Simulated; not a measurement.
The terbium ion Tb3+, configuration [Xe] 4f7.75 6p0.25 (fractional occupations, a model configuration).

Method: Dirac Kohn-Sham, RPBE, spin-unpolarised, spherical densities, finite nucleus; open shells fill j = l - 1/2 first; Fermi nuclear charge, rms radius 5.06 fm; computed with a radial shooting solver on a logarithmic mesh with Libxc functionals.

Energy parts (eV):
total: -318828.28
kinetic: 348653.89
electron-nucleus: -782707.74
Hartree: 122205.70
exchange-correlation: -6980.12

Orbitals (lengths in bohr, moments of r in powers of bohr; <r^-3> diverges for s and p1/2):
1s1/2: occ. 2; eigenvalue (eV) -51831.79; small-component weight 5.88e-02
2s1/2: occ. 2; eigenvalue (eV) -8617.058; small-component weight 1.30e-02
2p1/2: occ. 2; eigenvalue (eV) -8190.232; small-component weight 1.31e-02
2p3/2: occ. 4; eigenvalue (eV) -7443.789; <r^-3> 10440; small-component weight 1.21e-02
3s1/2: occ. 2; eigenvalue (eV) -1939.242; small-component weight 4.14e-03
3p1/2: occ. 2; eigenvalue (eV) -1753.669; small-component weight 4.08e-03
3p3/2: occ. 4; eigenvalue (eV) -1599.584; <r^-3> 2230; small-component weight 3.81e-03
3d3/2: occ. 4; eigenvalue (eV) -1280.025; <r^-3> 375.9; small-component weight 3.69e-03
3d5/2: occ. 6; eigenvalue (eV) -1246.417; <r^-3> 332.8; small-component weight 3.61e-03
4s1/2: occ. 2; eigenvalue (eV) -412.4825; small-component weight 1.32e-03
4p1/2: occ. 2; eigenvalue (eV) -339.7068; small-component weight 1.24e-03
4p3/2: occ. 4; eigenvalue (eV) -305.2866; <r^-3> 499.2; small-component weight 1.15e-03
4d3/2: occ. 4; eigenvalue (eV) -185.3995; <r^-3> 71.71; small-component weight 9.77e-04
4d5/2: occ. 6; eigenvalue (eV) -179.1534; <r^-3> 62.57; small-component weight 9.51e-04
4f5/2: occ. 6; eigenvalue (eV) -37.1521; <r^-3> 9.206; small-component weight 5.81e-04
4f7/2: occ. 1.75; eigenvalue (eV) -36.2885; <r^-3> 8.869; small-component weight 5.70e-04
5s1/2: occ. 2; eigenvalue (eV) -78.2481; small-component weight 2.87e-04
5p1/2: occ. 2; eigenvalue (eV) -57.8297; small-component weight 2.33e-04
5p3/2: occ. 4; eigenvalue (eV) -52.9083; <r^-3> 70.74; small-component weight 2.10e-04
6p1/2: occ. 0.25; eigenvalue (eV) -18.9572; small-component weight 4.61e-05
6p3/2: occ. 0; eigenvalue (eV) -18.1456; <r^-3> 11.99; small-component weight 4.34e-05

The highest occupied level is 6p1/2 at -18.957 eV. Summed over all electrons, <r^2> = 37.39 bohr^2, which gives a Langevin (diamagnetic) susceptibility term of -29.6 x 10^-6 cm^3/mol.

The calculation behind this took 0.21 s on one thread (processor not recorded).
